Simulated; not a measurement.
Species: Te. Configuration: [Kr] 4d10 5s2 5p4 (the NIST ground configuration).

All-electron calculation, Dirac Kohn-Sham, PBEsol, spin-unpolarised, spherical densities, point nucleus; open shells are shared between the two j in proportion to 2j + 1. Program: a radial shooting solver on a logarithmic mesh with Libxc functionals.

Energy parts (eV):
part                       energy
total                 -184871.563
kinetic                195505.197
electron-nucleus      -449192.106
Hartree                 73526.213
exchange-correlation    -4710.866

Orbitals (lengths in bohr, moments of r in powers of bohr):
| orbital | occ. | eigenvalue (eV) | <r^2> | small-component weight |
|---|---|---|---|---|
| 1s1/2 | 2 | -31590.86 | 0.001049 | 3.66e-02 |
| 2s1/2 | 2 | -4843.121 | 0.01689 | 7.80e-03 |
| 2p1/2 | 2 | -4538.180 | 0.01251 | 7.83e-03 |
| 2p3/2 | 4 | -4263.902 | 0.01380 | 7.44e-03 |
| 3s1/2 | 2 | -963.5785 | 0.1187 | 2.29e-03 |
| 3p1/2 | 2 | -838.1939 | 0.1134 | 2.23e-03 |
| 3p3/2 | 4 | -787.0803 | 0.1217 | 2.13e-03 |
| 3d3/2 | 4 | -565.7388 | 0.1030 | 2.01e-03 |
| 3d5/2 | 6 | -555.0464 | 0.1054 | 1.98e-03 |
| 4s1/2 | 2 | -163.9922 | 0.6614 | 6.44e-04 |
| 4p1/2 | 2 | -120.8931 | 0.7334 | 5.82e-04 |
| 4p3/2 | 4 | -111.1522 | 0.7871 | 5.49e-04 |
| 4d3/2 | 4 | -42.4221 | 1.097 | 4.06e-04 |
| 4d5/2 | 6 | -40.9525 | 1.125 | 3.97e-04 |
| 5s1/2 | 2 | -15.1356 | 4.936 | 1.00e-04 |
| 5p1/2 | 1.33333 | -6.5221 | 7.688 | 6.49e-05 |
| 5p3/2 | 2.66667 | -5.7190 | 8.501 | 5.86e-05 |

The highest occupied level is 5p3/2 at -5.719 eV. The density falls to 0.001 e/bohr^3 at r = 4.61 bohr. For comparison, the ionisation energy in NIST's Atomic Spectra Database is 9.010 eV (measured). In exact Kohn-Sham theory the highest level is minus the ionisation energy, but local and semilocal functionals leave it too shallow, through self-interaction and a potential that decays too fast; potentials with the right tail come closer.

Beside tabulated values, note that spin-unpolarised runs miss the spin-polarisation part of the exchange energy of open shells.

Timing: the run behind this took 0.2 s of wall time on one thread (processor not recorded).
